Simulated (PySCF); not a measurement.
C3H8OSi. Atoms are numbered in the order given.

```xyz
13

O     -0.5523     1.6667     0.2139
C     -1.0486     0.4437     0.6680
C     -1.4476    -0.6047    -0.3250
C     -0.1407    -0.7291     0.4508
Si     1.5019    -0.4537    -0.4131
H     -1.2921     2.1774    -0.1412
H     -1.6007     0.4890     1.6195
H     -2.2682    -1.2845    -0.0741
H     -1.3794    -0.3346    -1.3847
H     -0.1330    -1.4788     1.2520
H      2.1640    -1.7803    -0.6186
H      1.3045     0.1777    -1.7506
H      2.4185     0.3939     0.4065
```

Geometry: r2SCAN-D4/def2-SVP. The structure was generated by enumeration; whether it is a known compound was not checked. One conformer was computed; it need not be the lowest.

Computed with CAM-B3LYP/def2-TZVP run with PySCF.

ESP charges are fitted to the potential on shells at 1.4 to 2.0 van der Waals radii. Atomic charges (e):

```csv
atom,Löwdin,Mulliken,ESP fit,meta-Löwdin,IAO
O1,0.01,-0.44,-0.56,-0.53,-0.55
C2,-0.35,0.04,?,0.11,0.09
C3,-0.22,-0.27,?,-0.25,-0.30
C4,-0.33,-0.20,?,-0.35,-0.44
Si5,0.29,0.26,0.16,0.52,0.67
H6,0.18,0.31,0.42,0.34,0.36
H7,0.13,0.10,?,0.10,0.13
H8,0.13,0.12,?,0.12,0.15
H9,0.13,0.13,?,0.12,0.15
H10,0.15,0.12,0.09,0.12,0.15
H11,-0.04,-0.06,-0.08,-0.11,-0.14
H12,-0.04,-0.06,-0.04,-0.10,-0.13
H13,-0.04,-0.05,-0.04,-0.10,-0.13
```

Q: Complete the blanks. (An estimate is asked for; the answer gives what the named calculation found.)

A: 
- C2, ESP fit: 0.07
- C3, ESP fit: -0.47
- C4, ESP fit: 0.00
- H7, ESP fit: 0.10
- H8, ESP fit: 0.16
- H9, ESP fit: 0.19

Computed Mayer and Wiberg (Löwdin basis) orders of the bonds:
```json
[
 {"bond": "O1–C2", "Mayer": "1.09", "Wiberg": "1.59"},
 {"bond": "C2–C3", "Mayer": "0.93", "Wiberg": "1.25"},
 {"bond": "C2–C4", "Mayer": "0.89", "Wiberg": "1.22"},
 {"bond": "C3–C4", "Mayer": "0.92", "Wiberg": "1.22"},
 {"bond": "C4–Si5", "Mayer": "0.97", "Wiberg": "1.11"},
 {"bond": "O1–H6", "Mayer": "0.90", "Wiberg": "1.01"},
 {"bond": "C2–H7", "Mayer": "0.99", "Wiberg": "0.85"},
 {"bond": "C3–H8", "Mayer": "0.96", "Wiberg": "0.87"},
 {"bond": "C3–H9", "Mayer": "0.97", "Wiberg": "0.87"},
 {"bond": "C4–H10", "Mayer": "0.95", "Wiberg": "0.82"},
 {"bond": "Si5–H11", "Mayer": "0.96", "Wiberg": "0.95"},
 {"bond": "Si5–H12", "Mayer": "0.95", "Wiberg": "0.95"},
 {"bond": "Si5–H13", "Mayer": "0.96", "Wiberg": "0.95"}
]
```
